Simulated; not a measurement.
Ra, 88 electrons, occupied as [Rn] 7s2 (the NIST ground configuration). All-electron calculation, scalar-relativistic Kohn-Sham, r2SCAN, spin-polarised, spherical densities, finite nucleus; meta-GGA in the generalised Kohn-Sham scheme; Fermi nuclear charge, rms radius 5.7211 fm. Program: a radial shooting solver on a logarithmic mesh with Libxc functionals.

Normalised radial functions P(r) = r R(r), r in bohr:

```
   r/bohr * 6s, o 6p (the largest magnitude, 0.918, reaches the edge; | marks zero, & curves that meet)
0.0005687                             o*
0.0006673                             o*
0.0007894                             o*
0.0009264                             o*
 0.001087                             o *
 0.001276                             o *
 0.001509                             o *
 0.001771                             o *
 0.002078                             o *
 0.002439                             o  *
 0.002885                             o  *
 0.003386                             o  *
 0.003973                             o  *
   0.0047                             |o *
 0.005515                             |o *
 0.006472                             |o *
 0.007595                             |o *
 0.008985                             |o *
  0.01054                             | &
  0.01237                             | &
  0.01452                             |* o
  0.01718                             *  o
  0.02016                            *|  o
  0.02365                          *  |   o
  0.02776                         *   |   o
  0.03284                        *    |   o
  0.03853                        *    |   o
  0.04522                        *    |  o
  0.05349                          *  | o
  0.06277                            *o
  0.07367                           o |*
  0.08645                         o   |   *
   0.1023                        o    |      *
     0.12                       o     |      *
   0.1408                        o    |    *
   0.1653                           o | *
   0.1955                         *   | o
   0.2294                     *       |     o
   0.2692                   *         |       o
   0.3185                     *       |      o
   0.3737                           * |   o
   0.4386                           o |     *
   0.5147                     o       |            *
   0.6088                 o           |              *
   0.7145                 o           |          *
   0.8384                      o      | *
   0.9839                   *         o
    1.164         *                   |         o
    1.366   *                         |                 o
    1.603  *                          |                      o
    1.881     *                       |                       o
    2.225           *                 |                     o
    2.611                 *           |                o
    3.064                      *      |           o
    3.625                          *  |      o
    4.254                            *|   o
    4.992                             * o
    5.858                             *o
    6.929                             &
    8.132                             &
    9.543                             &
     11.2                             &
    13.25                             &
    15.55                             &
```

6s: eigenvalue -35.998 eV, 5 radial nodes at r = 0.0166, 0.0678, 0.174, 0.387, 0.859 bohr, <r> = 1.68 bohr, 90 % of the charge inside 2.41 bohr. 6p: eigenvalue -17.254 eV, 4 radial nodes at r = 0.0631, 0.180, 0.419, 0.979 bohr, <r> = 2.10 bohr, 90 % of the charge inside 3.04 bohr.

The calculation behind this took 0.27 s of wall time on one thread (processor not recorded).
